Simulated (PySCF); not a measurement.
Isomers of C7H14.

All values: PBE0/def2-SVPD (PySCF) at GFN2-xTB geometries, gas phase, one conformer each. Core orbitals are frozen in the response; Δα² is half the sum of the squared differences of the principal polarisabilities.

**Question.** Rank by HOMO–LUMO gap, lowest first.
A. `[CH3:1][CH2:2][CH2:3][CH:4]=[C:5]([CH3:6])[CH3:7]` with C1–C2–C3–C4 -67°, C2–C3–C4–C5 118° (2-methyl-2-hexene)
B. `[CH3:1][CH2:2][CH2:3][CH2:4][CH:5]1[CH2:6][CH2:7]1` with C1–C2–C3–C4 180°, C2–C3–C4–C5 179°, C3–C4–C5–C6 -83°
C. `[CH2:1]=[CH:2][CH2:3][CH2:4][CH2:5][CH2:6][CH3:7]` with C1–C2–C3–C4 118°, C2–C3–C4–C5 179°, C3–C4–C5–C6 180°, C4–C5–C6–C7 180° (1-heptene)
D. `[CH2:1]=[C:2]([CH3:3])[CH2:4][CH:5]([CH3:6])[CH3:7]` with C1–C2–C4–C5 113°, C2–C4–C5–C6 177° (2,4-dimethyl-1-pentene)
E. `[CH3:1][CH2:2][CH:3]1[CH2:4][CH2:5][CH2:6][CH2:7]1` with C1–C2–C3–C4 172°, C2–C3–C4–C5 155°, C3–C4–C5–C6 -42°, C4–C5–C6–C7 37°, C5–C6–C7–C3 -17°

**Answer.** A (7.19 eV), D (7.52 eV), C (7.81 eV), B (8.72 eV), E (9.40 eV).

All values together:

| SMILES | μ (D) | HOMO (eV) | LUMO (eV) | α (Å³) | Δα (Å³) |
| --- | --- | --- | --- | --- | --- |
| CCCCC1CC1 | 0.11 | -7.84 | 0.88 | 12.34 | 3.71 |
| C=C(C)CC(C)C | 0.57 | -7.06 | 0.46 | 12.73 | 3.19 |
| CCCC=C(C)C | 0.24 | -6.60 | 0.59 | 12.86 | 4.20 |
| C=CCCCCC | 0.46 | -7.35 | 0.46 | 13.01 | 5.58 |
| CCC1CCCC1 | 0.08 | -8.62 | 0.79 | 12.03 | 2.72 |

Conformers: `[CH3:1][CH2:2][CH2:3][CH2:4][CH:5]1[CH2:6][CH2:7]1` with C1–C2–C3–C4 180°, C2–C3–C4–C5 179°, C3–C4–C5–C6 -83°; `[CH2:1]=[C:2]([CH3:3])[CH2:4][CH:5]([CH3:6])[CH3:7]` with C1–C2–C4–C5 113°, C2–C4–C5–C6 177°; `[CH3:1][CH2:2][CH2:3][CH:4]=[C:5]([CH3:6])[CH3:7]` with C1–C2–C3–C4 -67°, C2–C3–C4–C5 118°; `[CH2:1]=[CH:2][CH2:3][CH2:4][CH2:5][CH2:6][CH3:7]` with C1–C2–C3–C4 118°, C2–C3–C4–C5 179°, C3–C4–C5–C6 180°, C4–C5–C6–C7 180°; `[CH3:1][CH2:2][CH:3]1[CH2:4][CH2:5][CH2:6][CH2:7]1` with C1–C2–C3–C4 172°, C2–C3–C4–C5 155°, C3–C4–C5–C6 -42°, C4–C5–C6–C7 37°, C5–C6–C7–C3 -17°.

Time and hardware: 5 timed runs behind this (TDDFT PBE0/def2-SVPD; inputs of 21 atoms) needed 47 s to 2.3 min of wall time each (median 52 s), on one thread of various Arm Neoverse and Intel Xeon processors (where recorded). Some hosts were shared with other jobs, which can slow a run.
